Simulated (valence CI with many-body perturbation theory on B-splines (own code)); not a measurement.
# Forbidden lines of Cn98+

Computed by configuration interaction combined with many-body perturbation theory (CI+MBPT): four valence electrons over a frozen Dirac-Fock core [Ne], a basis of 11 s, 11 p, 9 d, 7 f, 5 g, 2 h, 1 i functions for each j, with the one-electron correlation potential Σ1, the two-electron term Σ2, the three-electron term Σ3, Breit, model QED; selected CI, second order for the rest (own B-spline code, finite nucleus).

No measured spectrum was set against this ion. As an estimate, large intervals hold to a few tenths of a per cent, small ones and those within an open d or f shell to about a per cent. The start configuration was taken from a lighter ion of the sequence.

Lines 1 to 34 of 34 in falling wavelength, among levels below 60678 × 10³ cm⁻¹, chosen from the decays that carry over 1 % of a level's rate. Wavelengths and rates use the calculated energies. Electric multipoles are in the length gauge, E1 and E2 with the static RPA response of the core. S is in atomic units (e²a₀⁴ for E2 and M2, e²a₀⁶ for E3), for M1 in squared Bohr magnetons. Weak lines are less certain than strong ones. Lines between different terms over intervals too small for the method are left out, as are lines whose strength nearly cancels. The highest levels of a list are the least certain.

Levels are named by their leading jj configuration (3d3/2^4 stands for four electrons in 3d with j = 3/2), which in mixed levels can hold well under half, so a name can repeat and another be missing. Letters in brackets count levels of one name in rising energy.

```
λ vac (Å)                           Upper                       Lower  Type   A (s⁻¹)  S (a.u.)
    22.99      (3s 3p1/2 3p3/2 3d5/2) J=5  (3s 3p1/2 3p3/2 3d3/2) J=4    M1  9.12e+08  4.52e+00
    4.253  (3s 3p1/2 3p3/2 3d5/2) J=4 [a]      (3s 3p1/2^2 3d5/2) J=3    M1  1.10e+11  2.84e+00
    4.215  (3s 3p1/2 3p3/2 3d3/2) J=3 [a]      (3s 3p1/2^2 3d3/2) J=2    M1  5.79e+10  1.13e+00
    4.214      (3s 3p1/2 3p3/2 3d3/2) J=0      (3s 3p1/2^2 3d3/2) J=1    M1  1.14e+11  3.16e-01
    4.209  (3s 3p1/2 3p3/2 3d3/2) J=1 [a]      (3s 3p1/2^2 3d3/2) J=1    M1  1.07e+11  8.88e-01
    4.200      (3s 3p1/2 3p3/2 3d5/2) J=5      (3s 3p1/2^2 3d5/2) J=3    E2  1.89e+10  2.43e-04
    4.184  (3s 3p1/2 3p3/2 3d5/2) J=1 [a]      (3s 3p1/2^2 3d5/2) J=2    M1  1.01e+11  8.26e-01
    4.180  (3s 3p1/2 3p3/2 3d5/2) J=3 [a]      (3s 3p1/2^2 3d5/2) J=3    M1  7.39e+10  1.40e+00
    4.174          (3s^2 3p3/2 3d5/2) J=4      (3s^2 3p1/2 3d5/2) J=3    M1  1.04e+11  2.53e+00
    4.174          (3s^2 3p3/2 3d5/2) J=4      (3s^2 3p1/2 3d5/2) J=3    E2  7.95e+09  8.09e-05
    4.173      (3s 3p1/2 3p3/2 3d3/2) J=4      (3s 3p1/2^2 3d3/2) J=2    E2  2.09e+10  2.13e-04
    4.166          (3s^2 3p3/2 3d5/2) J=4      (3s^2 3p1/2 3d5/2) J=2    E2  1.49e+10  1.50e-04
    4.157          (3s^2 3p1/2 3p3/2) J=1          (3s^2 3p1/2^2) J=0    M1  1.38e+11  1.10e+00
    4.140          (3s^2 3p3/2 3d5/2) J=2      (3s^2 3p1/2 3d5/2) J=2    M1  8.13e+10  1.07e+00
    4.139          (3s^2 3p1/2 3p3/2) J=2          (3s^2 3p1/2^2) J=0    E2  1.95e+10  1.06e-04
    4.131              (3s^2 3p3/2^2) J=2      (3s^2 3p1/2 3p3/2) J=2    M1  1.05e+11  1.37e+00
    4.131              (3s^2 3p3/2^2) J=2      (3s^2 3p1/2 3p3/2) J=2    E2  3.44e+10  1.84e-04
    4.114              (3s^2 3p3/2^2) J=2      (3s^2 3p1/2 3p3/2) J=1    M1  1.05e+11  1.35e+00
    4.114              (3s^2 3p3/2^2) J=2      (3s^2 3p1/2 3p3/2) J=1    E2  1.48e+10  7.79e-05
    4.084              (3s^2 3p3/2^2) J=0      (3s^2 3p1/2 3p3/2) J=2    E2  5.10e+10  5.17e-05
    4.071          (3s^2 3p3/2 3d5/2) J=1      (3s^2 3p1/2 3d5/2) J=2    M1  1.06e+11  7.95e-01
    4.067              (3s^2 3p3/2^2) J=0      (3s^2 3p1/2 3p3/2) J=1    M1  2.15e+11  5.36e-01
    3.781      (3s 3p1/2 3p3/2 3d5/2) J=5      (3s^2 3p1/2 3d5/2) J=3    M2  8.56e+08  6.49e-06
    3.742          (3s 3p1/2^2 3p3/2) J=2          (3s^2 3p1/2^2) J=0    M2  8.73e+08  2.86e-06
    3.364      (3s 3p1/2 3p3/2 3d3/2) J=4      (3s^2 3p1/2 3p3/2) J=2    E2  4.01e+10  1.39e-04
    3.352          (3s 3p1/2 3d3/2^2) J=3      (3s^2 3p1/2 3d3/2) J=2    E2  6.22e+10  1.64e-04
    3.342          (3s 3p1/2^2 3d3/2) J=2          (3s^2 3p1/2^2) J=0    E2  5.00e+10  9.31e-05
    3.334           (3p1/2^2 3d3/2^2) J=2      (3s 3p1/2^2 3d3/2) J=2    E2  9.55e+10  1.76e-04
    3.321           (3p1/2^2 3d3/2^2) J=2      (3s 3p1/2^2 3d3/2) J=1    E2  4.34e+10  7.83e-05
    3.293           (3p1/2^2 3d3/2^2) J=0      (3s 3p1/2^2 3d3/2) J=2    E2  1.46e+11  5.04e-05
    2.917  (3s 3p1/2 3p3/2 3d5/2) J=3 [a]      (3s^2 3p1/2 3p3/2) J=1    E2  6.25e+10  8.24e-05
    2.900  (3s 3p1/2 3p3/2 3d5/2) J=1 [a]      (3s^2 3p1/2 3p3/2) J=1    E2  1.33e+11  7.29e-05
    2.887          (3s 3p1/2^2 3d5/2) J=2          (3s^2 3p1/2^2) J=0    E2  1.76e+11  1.57e-04
    2.874      (3s 3p1/2 3p3/2 3d5/2) J=0      (3s^2 3p1/2 3p3/2) J=2    E2  1.73e+11  3.03e-05
```

Time and hardware: the calculation behind this took 3.1 min of wall time on one thread of Arm Neoverse V2. The host was shared with other jobs, which can slow a run.
